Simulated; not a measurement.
Reactions of C$_{3}$H$_{7}$NO, SMILES `CC(O)=CN`.

Gas-phase electronic energies from the program, PBE0-D4/def2-TZVP geometries. CBS: MP2 limit from def2 TZ/QZ plus the TZ coupled-cluster correction, frozen cores. This one scheme is used for every species, atoms too. For atomizations the MP2-based limit and the directly extrapolated one differ by several kJ/mol either way, and by 10 to 25 for some Ge, Se and Sn compounds, so smaller differences from it don't rank the levels. Double bonds are as drawn, so ΔE can hold a change between cis and trans. Functionals use def2-TZVPP. No spin–orbit coupling; open shells (•) take unrestricted orbitals. Spin–orbit coupling would lower the free atoms: a little for C, O. For Se outer-core shells are correlated without core-valence functions, so the limit isn't a true one: a few kJ/mol of doubt a bond, and 10 to 20 or more in all where bonds break to atoms. Scalar relativity is left out up to krypton. One conformer a species, not always the lowest.

```csv
reaction,CCSD(T)/CBS(def2) (kJ/mol)
`C/C(O)=C/N` → `CC(N)C=O`,1
`C/C(O)=C/N` → `C=C(O)NC`,25
`C/C(O)=C/N` → 3 C• + 7 H• + N• + O•,?
`C/C(O)=C/N` + H₂Se → `C/C(O)=C\[SeH]` + NH₃,-4
`C/C(O)=C/N` → `CC1(N)CO1`,57
```

**Question.** Fill in the missing values. (Best estimate.)

**Answer.** Computed: `C/C(O)=C/N` → 3 C• + 7 H• + N• + O•: +4763.0 kJ/mol.

Largest T1 diagnostic: 0.013, for `CC(N)C=O`.

Wall-clock times of runs on species here (3 to 12 atoms): PBE0-D4/def2-TZVPP single point (7 runs), 0.46 to 4.1 s each; CCSD(T)/def2-TZVPP single point (7 runs), 1.4 s to 5.2 min each. They ran on 2 to 4 threads of various AMD EPYC, Arm Neoverse and Intel Xeon processors. The hosts were shared with other jobs. The program was a development build.
